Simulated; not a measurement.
The cobalt ion Co2+, 25 electrons, occupied as [Ar] 3d6 4s1 (not the ground configuration). All-electron calculation, scalar-relativistic Kohn-Sham, PBE, spin-polarised, spherical densities, finite nucleus; open shells are filled with parallel spins first; Fermi nuclear charge, rms radius 3.7875 fm. Program: a radial shooting solver on a logarithmic mesh with Libxc functionals.

Radial electron density D(r) = 4 pi r^2 rho(r):

r (bohr),D(r) (e/bohr),spin D(r)
0.007931,7.395,0.00452
0.01033,10.91,0.00659
0.01345,15.47,0.00914
0.01751,20.88,0.0119
0.0228,26.43,0.0140
0.02969,30.87,0.0142
0.03866,32.70,0.0110
0.05034,31.19,0.00447
0.06555,27.63,-0.000940
0.08535,25.60,0.00723
0.1111,28.30,0.0519
0.1447,34.26,0.169
0.1884,36.55,0.419
0.2454,29.95,0.914
0.3195,19.16,1.79
0.416,14.35,3.00
0.5417,16.93,4.05
0.7054,18.08,4.18
0.9185,13.23,3.32
1.196,6.741,2.20
1.557,2.804,1.41
2.028,1.226,0.907
2.641,0.5341,0.475
3.438,0.1652,0.157
4.477,0.02760,0.0270
5.83,0.001896,0.00188

D(r) has 3 maxima, at r = 0.0390, 0.178, 0.651 bohr, and minima at 0.0853, 0.419 bohr, inside which lie 2.12, 10.73 electrons.

Cost: the calculation behind this took 0.16 s (wall time) on one thread (processor not recorded).
